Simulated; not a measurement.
Series TiCl3X: PBE0-D4/def2-TZVPD single points on relaxed structures, gas phase. Binding counts from free atoms in the multiplicity of their measured ground term, without zero-point energy. Singlets are spin-restricted. Names give formal oxidation states. A dash marks a value that wasn't run or was left out as unsound. The structures are stationary points that may keep the symmetry of their start. Remarks come from the PBE and PBE0 runs and from stability tests at other levels; not every state was tested. A HOMO above zero means that the electron is unbound at that level and held by the basis, or that self-interaction error raises the level; the energy of removing that electron tells which. HOMO above LUMO (over both spins in singlets and doublets, within one spin in higher multiplets; at PBE or PBE0), or a gap under 0.15 eV within one spin, warns that the state may not be the lowest or that an electron is smeared out.

```csv
species,atoms,state,geometry,HOMO (eV),LUMO (eV),gap (eV),vertical EA (eV),binding per atom (eV),point group (within 0.1 Å),remarks
Ti(OH)Cl3 (TiCl3OH),6,singlet,r2SCAN-D4/def2-SVP,-9.23,-3.21,6.02,1.74,3.85,C3v,HOMO above zero (-1 doublet)
Ti(NH2)Cl3 (TiNCl3H2),7,singlet,r2SCAN-D4/def2-SVP,-8.54,-3.24,5.30,1.85,3.65,–,HOMO above zero (-1 doublet)
Ti(OiPr)Cl3 (C3H7Cl3OTi),15,singlet,r2SCAN-D4/def2-SVP,-8.97,-2.97,6.00,–,4.12,–,HOMO above zero (-1 doublet)
Ti(NMeEt)Cl3 (C3H8Cl3NTi),16,singlet,PBE0-D4/def2-SVP,-7.62,-2.83,4.79,–,3.99,–,HOMO above zero (-1 doublet)
```

Q: Estimate the rows for TiFCl3 (TiCl3F) (singlet, PBE-D4/def2-SVP geometry).

A: 
| species | atoms | state | geometry | HOMO (eV) | LUMO (eV) | gap (eV) | vertical EA (eV) | binding per atom (eV) | point group (within 0.1 Å) | remarks |
| --- | --- | --- | --- | --- | --- | --- | --- | --- | --- | --- |
| TiFCl3 (TiCl3F) | 5 | singlet | PBE-D4/def2-SVP | -9.68 | -3.79 | 5.89 | 2.25 | 3.92 | C3v | HOMO above zero (-1 doublet), gap within one spin near zero at PBE or PBE0 (-1 doublet) |

The gap (eV) runs from 4.79 (Ti(NMeEt)Cl3) to 6.02 (Ti(OH)Cl3). The vertical EA (eV) runs from 1.74 (Ti(OH)Cl3) to 2.25 (TiFCl3).

Wall time of the runs, where recorded: PBE0-D4/def2-TZVP single point (5 runs, 5 to 16 atoms), 3.4 to 16 s each; PBE-D4/def2-SVP relaxation (5 atoms), 5.5 s; r2SCAN-D4/def2-SVP relaxation (3 runs, 6 to 15 atoms), 18 to 54 s each; PBE0-D4/def2-TZVPD single point (8 runs, 5 to 16 atoms), 4.2 to 45 s each; PBE0-D4/def2-SVP relaxation (16 atoms), 84 s. They ran on 4 threads of Arm Neoverse V1 or Arm Neoverse V2. Launch command of the longest: `dft run in.yaml --threads 4 --pin off --events-out ev --progress --plain --max-ram 4787MiB`. This isn't a like-for-like benchmark. The hosts were shared, and the program was a development build.
